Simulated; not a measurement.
Reactions of CH3FOSn (`C[O][Sn][F]`).

Isolated molecules relaxed with PBE0-D4/def2-TZVP; ΔE leaves out vibrations. CCSD(T)/CBS adds triple-zeta CCSD(T) − MP2 to the extrapolated MP2 energy (def2 sets, frozen cores). This one scheme is used for every species. DFT in def2-TZVPP. Elements past krypton have def2 core potentials. For As, Hf, Sn outer-core shells are correlated without core-valence functions, which leaves a few kJ/mol of doubt a bond. Scalar relativity is left out up to krypton. One conformer a species, not always the lowest. Close contacts that the SMILES don't draw, and that count in the energies: H···Hf 2.70 Å in `C[S][Hf]([F])([F])[F]`.

| reaction | ωB97M-V (eV) | r2SCAN-D4 (eV) | PBE-D4 (eV) |
| --- | --- | --- | --- |
| `C[O][Sn][F]` + `C1[SiH2][AsH]1` → `C[As]1C[SiH2]1` + `[OH][Sn][F]` | -0.56 | -0.56 | -0.56 |
| `C[O][Sn][F]` + `CC(=O)OC(C)C` → `CC(C)[O][Sn][F]` + `COC(C)=O` | -0.02 | -0.02 | -0.03 |
| `C[O][Sn][F]` + `N[SiH2]S[SiH2]F` → `[NH2][Sn][F]` + `CO[SiH2]S[SiH2]F` | -0.08 | -0.05 | 0.01 |
| `C[O][Sn][F]` + CH₃SH → `C[S][Sn][F]` + CH₃OH | -0.21 | -0.26 | -0.30 |
| `C[O][Sn][F]` + `C[S][Sn][S]C` → `C[S][Sn][F]` + `C[O][Sn][S]C` | 0.07 | 0.06 | 0.07 |
| `C[O][Sn][F]` + `C[O][AlH][CH2]F` → `C[O][Sn][O]C` + `F[CH2][AlH][F]` | 0.11 | 0.10 | 0.09 |
| `C[O][Sn][F]` + `C=[CH][AlH][CH3]` → `C=[CH][Al]([CH3])[CH3]` + `[OH][Sn][F]` | -0.93 | -0.95 | -0.91 |
| `C[O][Sn][F]` + `[OH][SnH2][F]` → `[F][Sn][F]` + `C[O][SnH2][OH]` | 0.13 | 0.16 | 0.16 |
| `C[O][Sn][F]` + `C[S][Hf]([F])([F])[F]` → `C[O][Sn][S]C` + `[F][Hf]([F])([F])[F]` | -0.60 | -0.62 | -0.65 |
| `C[O][Sn][F]` + `CC1=NCS1` → `C[O][Sn][CH3]` + `FC1=NCS1` | 1.91 | 1.92 | 1.87 |

Task: Give the CCSD(T)/CBS values in the same order. (An estimate is asked.)

Result: the program gave: -0.61, -0.03, -0.05, -0.22, 0.10, 0.04, -0.95, 0.12, -0.60, 2.01 eV.

Largest T1 diagnostic: 0.018, for `[OH][Sn][F]`.

Wall times of runs on species here (3 to 17 atoms): PBE-D4/def2-TZVPP single point (28 runs), 0.4 to 6.5 s each on 2 to 4 threads, plus one NVIDIA H100 GPU for 4 of the runs; PBE0-D4/def2-TZVP vibrational analysis (19 runs), 7.5 s to 3.2 min each on 2 to 4 threads, plus one NVIDIA H100 GPU for 2 of the runs. They ran on various AMD EPYC, Arm Neoverse and Intel Xeon processors (where recorded). Some hosts and some GPUs were shared, so the times are rough. The program was a development build.
